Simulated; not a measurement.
One change: `BSC(O)OC` becomes `BC(O)OC`.

PBE0-D4/def2-TZVP geometries, multiplicity 1. Each molecule was computed in one conformer, which needn't be the lowest.

```json
{"property": "size of the dipole moment (ωB97M-V/def2-TZVPP) / D", "`BSC(O)OC`": "1.67"}
{"property": "LUMO energy (PBE/def2-TZVPP) / eV", "`BSC(O)OC`": "-2.09"}
{"property": "HOMO–LUMO gap (B3LYP/def2-TZVPP) / eV", "`BSC(O)OC`": "6.27"}
{"property": "size of the dipole moment (B3LYP/def2-TZVPP) / D", "`BSC(O)OC`": "1.70"}
{"property": "HOMO energy (B3LYP/def2-TZVPP) / eV", "`BSC(O)OC`": "-7.64"}
{"property": "size of the dipole moment (PBE/def2-TZVPP) / D", "`BSC(O)OC`": "1.79"}
```

Problem. What does the change do to each property? (Estimate.)

Solution. The program gave:
```csv
property,`BC(O)OC`,shift
size of the dipole moment (ωB97M-V/def2-TZVPP) / D,3.89,2.22
LUMO energy (PBE/def2-TZVPP) / eV,-0.70,1.39
HOMO–LUMO gap (B3LYP/def2-TZVPP) / eV,7.80,1.53
size of the dipole moment (B3LYP/def2-TZVPP) / D,3.86,2.16
HOMO energy (B3LYP/def2-TZVPP) / eV,-7.91,-0.27
size of the dipole moment (PBE/def2-TZVPP) / D,3.84,2.05
```

With PBE0 the HOMO falls by 0.26 eV and the LUMO rises by 1.42 eV, so the gap widens by about 1.68 eV. PBE moves the HOMO by -0.22 eV and ωB97M-V by -0.38 eV. Dipoles are sizes alone; their direction can turn.

B3LYP here is the variant with VWN-RPA as its local correlation; programs differ in this.

Positive LUMOs are unbound, so they and the gaps depend on the basis.

Wall times of runs on species here (12 to 13 atoms): PBE0-D4/def2-TZVPP single point (2 runs), 2.6 to 4 s each on 2 to 4 threads, plus one NVIDIA H100 GPU for one of the runs; PBE0-D4/def2-TZVP vibrational analysis, 2.4 min on 4 threads. The processor was AMD EPYC 7R13 (where recorded). Some hosts and some GPUs were shared, so the times are rough. The program was a development build.
